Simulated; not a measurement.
The einsteinium ion Es3.25+, 95.75 electrons, occupied as [Hg] 5f(up 5, down 5) 6p(up 3, down 2.75) (fractional occupations, a model configuration).

Method: scalar-relativistic Kohn-Sham, PBE, spin-polarised, spherical densities, finite nucleus; Fermi nuclear charge, rms radius 5.85 fm (estimated from 0.836 A^(1/3) + 0.57 fm); computed with a radial shooting solver on a logarithmic mesh with Libxc functionals.

Energy parts (eV):
total: -919536.87
kinetic: 1117421.43
electron-nucleus: -2357833.00
Hartree: 335540.62
exchange-correlation: -14665.91

Orbitals (lengths in bohr, moments of r in powers of bohr; <r^-3> diverges for s and p1/2):
[
 {"orbital": "1s up", "occ.": "1", "eigenvalue (eV)": "-139021.3", "<r^-3>": "-", "<r^4>": "1.312e-07"},
 {"orbital": "1s down", "occ.": "1", "eigenvalue (eV)": "-139021.3", "<r^-3>": "-", "<r^4>": "1.312e-07"},
 {"orbital": "2s up", "occ.": "1", "eigenvalue (eV)": "-26782.06", "<r^-3>": "-", "<r^4>": "0.00001729"},
 {"orbital": "2s down", "occ.": "1", "eigenvalue (eV)": "-26782.06", "<r^-3>": "-", "<r^4>": "0.00001729"},
 {"orbital": "2p up", "occ.": "3", "eigenvalue (eV)": "-21637.08", "<r^-3>": "65330", "<r^4>": "0.00001707"},
 {"orbital": "2p down", "occ.": "3", "eigenvalue (eV)": "-21637.07", "<r^-3>": "65330", "<r^4>": "0.00001707"},
 {"orbital": "3s up", "occ.": "1", "eigenvalue (eV)": "-6942.591", "<r^-3>": "-", "<r^4>": "0.0006077"},
 {"orbital": "3s down", "occ.": "1", "eigenvalue (eV)": "-6942.585", "<r^-3>": "-", "<r^4>": "0.0006077"},
 {"orbital": "3p up", "occ.": "3", "eigenvalue (eV)": "-5538.007", "<r^-3>": "16310", "<r^4>": "0.0007702"},
 {"orbital": "3p down", "occ.": "3", "eigenvalue (eV)": "-5538.000", "<r^-3>": "16310", "<r^4>": "0.0007702"},
 {"orbital": "3d up", "occ.": "5", "eigenvalue (eV)": "-4452.928", "<r^-3>": "1685", "<r^4>": "0.0006015"},
 {"orbital": "3d down", "occ.": "5", "eigenvalue (eV)": "-4452.921", "<r^-3>": "1685", "<r^4>": "0.0006015"},
 {"orbital": "4s up", "occ.": "1", "eigenvalue (eV)": "-1866.421", "<r^-3>": "-", "<r^4>": "0.01183"},
 {"orbital": "4s down", "occ.": "1", "eigenvalue (eV)": "-1866.410", "<r^-3>": "-", "<r^4>": "0.01183"},
 {"orbital": "4p up", "occ.": "3", "eigenvalue (eV)": "-1408.910", "<r^-3>": "4459", "<r^4>": "0.01709"},
 {"orbital": "4p down", "occ.": "3", "eigenvalue (eV)": "-1408.899", "<r^-3>": "4459", "<r^4>": "0.01709"},
 {"orbital": "4d up", "occ.": "5", "eigenvalue (eV)": "-995.5957", "<r^-3>": "426.0", "<r^4>": "0.02103"},
 {"orbital": "4d down", "occ.": "5", "eigenvalue (eV)": "-995.5831", "<r^-3>": "426.0", "<r^4>": "0.02103"},
 {"orbital": "4f up", "occ.": "7", "eigenvalue (eV)": "-574.9519", "<r^-3>": "98.00", "<r^4>": "0.02162"},
 {"orbital": "4f down", "occ.": "7", "eigenvalue (eV)": "-574.9399", "<r^-3>": "98.01", "<r^4>": "0.02162"},
 {"orbital": "5s up", "occ.": "1", "eigenvalue (eV)": "-452.5375", "<r^-3>": "-", "<r^4>": "0.1942"},
 {"orbital": "5s down", "occ.": "1", "eigenvalue (eV)": "-452.5135", "<r^-3>": "-", "<r^4>": "0.1942"},
 {"orbital": "5p up", "occ.": "3", "eigenvalue (eV)": "-306.2704", "<r^-3>": "1142", "<r^4>": "0.3283"},
 {"orbital": "5p down", "occ.": "3", "eigenvalue (eV)": "-306.2499", "<r^-3>": "1142", "<r^4>": "0.3282"},
 {"orbital": "5d up", "occ.": "5", "eigenvalue (eV)": "-165.4437", "<r^-3>": "91.54", "<r^4>": "0.6326"},
 {"orbital": "5d down", "occ.": "5", "eigenvalue (eV)": "-165.4136", "<r^-3>": "91.56", "<r^4>": "0.6319"},
 {"orbital": "5f up", "occ.": "5", "eigenvalue (eV)": "-37.4034", "<r^-3>": "11.23", "<r^4>": "3.996"},
 {"orbital": "5f down", "occ.": "5", "eigenvalue (eV)": "-37.3073", "<r^-3>": "11.25", "<r^4>": "3.982"},
 {"orbital": "6s up", "occ.": "1", "eigenvalue (eV)": "-90.4300", "<r^-3>": "-", "<r^4>": "4.488"},
 {"orbital": "6s down", "occ.": "1", "eigenvalue (eV)": "-90.2678", "<r^-3>": "-", "<r^4>": "4.484"},
 {"orbital": "6p up", "occ.": "3", "eigenvalue (eV)": "-55.6175", "<r^-3>": "183.2", "<r^4>": "11.05"},
 {"orbital": "6p down", "occ.": "2.75", "eigenvalue (eV)": "-55.4277", "<r^-3>": "183.2", "<r^4>": "11.07"}
]

The highest occupied level is 5f down at -37.307 eV. The density falls to 0.001 e/bohr^3 at r = 3.30 bohr. The spin density at the nucleus is -4.516 e/bohr^3 (1s -0.711, 2s 0.259, 3s 0.323, 4s 0.090, 5s 0.632, 6s -5.110).

Timing: the run behind this took 0.28 s of wall time on one thread (processor not recorded).
